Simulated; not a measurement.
Results of a calculation; reference values are marked as such.
Q: Isoelectronic series with 72 electrons, all held in the configuration [Xe] 4f14 5d2 6s2, which need not be the ground one along the series. Level of theory: Dirac Kohn-Sham, PBEsol, spin-unpolarised, spherical densities, finite nucleus; open shells are shared between the two j in proportion to 2j + 1; Fermi nuclear charge, rms radius of each element as measured or else 0.836 A^(1/3) + 0.57 fm (a radial shooting solver on a logarithmic mesh with Libxc functionals). Total energies (hartree) and mean radii <r> (bohr):

| ion | E (hartree) | 5d5/2 | 5d3/2 | 6s1/2 | 4f7/2 |
|---|---|---|---|---|---|
| Hf | -15091.0437 | 2.561 | 2.429 | 3.438 | 0.6837 |
| Pt6+ | -18427.5267 | 1.317 | 1.289 | 1.972 | 0.5153 |
| Tl9+ | -20252.9748 | 1.135 | 1.111 | 1.687 | 0.4657 |
| Po12+ | -22187.4716 | 1.006 | 0.9857 | 1.485 | 0.4265 |
| Fr15+ | -24234.9113 | 0.9088 | 0.8897 | 1.331 | 0.3945 |
| Th18+ | -26400.0796 | 0.8310 | 0.8130 | 1.209 | 0.3675 |
| Np21+ | -28688.7955 | 0.7669 | 0.7497 | 1.108 | 0.3444 |
| Cm24+ | -31106.1536 | 0.7129 | 0.6964 | 1.023 | 0.3243 |
| Es27+ | -33659.9033 | 0.6667 | 0.6505 | 0.9497 | 0.3066 |
| No30+ | -36357.9115 | 0.6265 | 0.6106 | 0.8859 | 0.2909 |
| Db33+ | -39209.5979 | 0.5912 | 0.5755 | 0.8295 | 0.2768 |

Estimate the row of Re3+.

A: E (hartree) -16707.8061; 5d5/2 1.622; 5d3/2 1.581; 6s1/2 2.431; 4f7/2 0.5822.

Cost: 12 timed runs behind this needed 0.21 to 0.25 s of wall time each (median 0.23 s), on one thread (processor not recorded).
